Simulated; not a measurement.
Input:

```yaml
crystal:
  periodic: [false, false, false]
  atoms:
    - { symbol: B, position_ang: [0.0, 0.0, 0.0] }
    - { symbol: F, position_ang: [0.0, 0.0, 1.67] }
    - { symbol: H, position_ang: [1.0305, 0.0, -0.595] }
    - { symbol: H, position_ang: [-1.0305, 0.0, -0.595] }
    - { symbol: O, position_ang: [0.0715, -1.6212, 0.5392] }
    - { symbol: C, position_ang: [-0.5794, -2.7171, -0.0867] }
    - { symbol: H, position_ang: [0.1085, -3.5877, -0.1182] }
    - { symbol: H, position_ang: [-1.4893, -2.9859, 0.4895] }
    - { symbol: H, position_ang: [-0.8668, -2.4357, -1.1212] }
    - { symbol: H, position_ang: [0.0453, -1.0266, 1.5024] }
basis:
  gaussian: { orbitals: def2-SVP }
hamiltonian:
  xc: pbe
relax:
  f_tol: 0.15
  max_steps: 25
  restrain:
    - { distance: [0, 4], at: 1.41, k: 30.0 }
    - { distance: [9, 1], at: 0.92, k: 30.0 }
    - { distance: [0, 1], at: 2.52, k: 30.0 }
    - { distance: [9, 4], at: 2.21, k: 30.0 }
output:
  orbitals: {}
```

Command:

```bash
$ dft run input.yaml --threads 2 --pin off --max-ram 3072MiB --backend cpu --events-out ev --progress --plain --runs-dir out
```

Hardware: 2 threads of Arm Neoverse V2 (shared host).

Problem. Roughly how long does this run take, and how much memory?

Solution. 16 s, with a peak of 0.14 GiB, for 11 ionic steps.
